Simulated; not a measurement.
Reaction (ligand exchange at the Si–C bond): `CC1=C([SiH3])[Se]1` + `[CH3][AlH][OH]` → `[CH3][AlH][O][SiH3]` + `CC1=C[Se]1`

Gas-phase electronic energies from the program, PBE0-D4/def2-TZVP geometries. CCSD(T)/CBS is the MP2 limit (def2-TZVPP, def2-QZVPP) plus CCSD(T) − MP2 in def2-TZVPP, frozen cores. Functionals use def2-TZVPP. B3LYP here is the variant with VWN-RPA as its local correlation; programs differ in this. For Se outer-core shells are correlated without core-valence functions, which leaves a few kJ/mol of doubt a bond. Scalar relativity is left out up to krypton. Each species was taken in one conformer, which may not be the lowest.

| level | ΔE (eV) |
| --- | --- |
| ωB97M-V | -0.73 |
| B3LYP | -0.74 |
| CCSD/def2-TZVPP | -0.75 |
| HF/CBS(def2) | -0.96 |

What does CCSD(T)/CBS give? (Best estimate.)

Computed: -0.70 eV. The listed levels differ from it by -0.03, -0.04, -0.05, -0.26 eV.

Largest T1 diagnostic among the species: 0.011.

In def2-TZVPP, CCSD(T) changes the Hartree–Fock value by +0.23 eV (the triples alone add +0.05 eV) and MP2 changes it by +0.27 eV. The D4 term adds +0.04 eV with B3LYP and +0.02 eV with PBE0; it sums over pairs of atoms, weighted by their polarisabilities, and B3LYP, whose exchange is more repulsive, gets the larger term. From PBE to PBE0 (25 % exact exchange), in def2-TZVPP and without D4, ΔE moves by −0.08 eV.

CCSD(T)/CBS has its own doubt, a few kJ/mol and more with outer-core shells, so smaller differences from it don't rank the levels.

Wall-clock times of runs on species here (8 to 11 atoms): PBE0-D4/def2-TZVPP single point (4 runs), 3.1 to 6 s each on 2 to 4 threads; PBE0-D4/def2-TZVP vibrational analysis (3 runs), 98 s to 3.6 min each on 2 threads. They ran on Arm Neoverse V1 or Intel Xeon Platinum 8488C (where recorded). Some hosts were shared with other jobs. The program was a development build.
